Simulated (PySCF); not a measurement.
Species: C2H9FOSi2.
Cartesian coordinates in Å at the GFN2-xTB level; atoms count from 1:
```xyz
15
C2H9FOSi2 angstrom
C     -2.328    0.546    0.412
O     -1.033   -0.012    0.281
C     -0.489    0.045   -0.981
F     -0.255    1.379   -1.333
Si     1.183   -0.897   -0.828
Si     2.169   -0.086    1.100
H     -3.033    0.044   -0.260
H     -2.628    0.391    1.446
H     -2.315    1.616    0.186
H     -1.191   -0.314   -1.750
H      0.786   -2.312   -0.832
H      1.866   -0.666   -2.108
H      2.343    1.369    1.081
H      3.508   -0.669    1.255
H      1.413   -0.425    2.307
```

Theory: TDDFT wB97X-D/def2-SVPD, vertical, gas phase, core orbitals frozen in the response (PySCF 2.14.0, density-fitted response routines).

Transition dipole moments from the ground state, in atomic units and in the frame of the coordinates above (overall signs are arbitrary), for the states with f of 0.002 or more among the lowest 7:

```json
{"state": "S1", "E (eV)": "7.359", "μx": "0.364", "μy": "-0.346", "μz": "0.004"}
{"state": "S2", "E (eV)": "7.546", "μx": "-0.247", "μy": "0.088", "μz": "0.246"}
{"state": "S3", "E (eV)": "7.736", "μx": "0.267", "μy": "0.221", "μz": "0.417"}
{"state": "S4", "E (eV)": "8.046", "μx": "0.337", "μy": "0.169", "μz": "0.398"}
{"state": "S5", "E (eV)": "8.089", "μx": "-0.281", "μy": "-0.113", "μz": "-0.019"}
{"state": "S6", "E (eV)": "8.197", "μx": "0.388", "μy": "-0.096", "μz": "0.473"}
{"state": "S7", "E (eV)": "8.449", "μx": "0.148", "μy": "-0.242", "μz": "0.283"}
```

(1) Work out the oscillator strengths.

(2) Which bond between heavy atoms lies closest to the direction of the S6 transition dipole?

(3) What angle do the transition dipoles of S1 and S7 make?

(4) What peak molar absorption coefficient would the strongest computed level give as a lone Gaussian band 0.3 eV wide at half height?

Results:

(1) f = (2/3) ΔE |μ|² with ΔE in hartree (27.2114 eV).

```csv
state,|μ|² (au),|μ| (D),f
S1,0.253,1.28,0.046
S2,0.129,0.91,0.024
S3,0.294,1.38,0.056
S4,0.301,1.39,0.059
S5,0.092,0.77,0.018
S6,0.384,1.57,0.077
S7,0.161,1.02,0.033
```

(2) Si5–Si6, at 32° from it; next C3–Si5 at 47°.

(3) |cos θ| = |μa·μb| / (|μa| |μb|) = 0.69, so θ ≈ 46° (taken between 0 and 90°, since the signs are arbitrary).

(4) ε(max) = 2.175×10⁸ f / FWHM, with the width in cm⁻¹. S6: 2.175×10⁸ × 0.0771 / 2420 ≈ 6900 L mol⁻¹ cm⁻¹.

One conformer stands for the species.

Without π bonds the low states may be Rydberg-like; a valence basis with one diffuse set may place them up to an eV too high.

The TDDFT wB97X-D/def2-SVPD run behind this (15 atoms in its input) needed 67 s (wall time) on one thread of Arm Neoverse N1, with a peak memory of 0.87 GiB. The host was shared with other jobs.
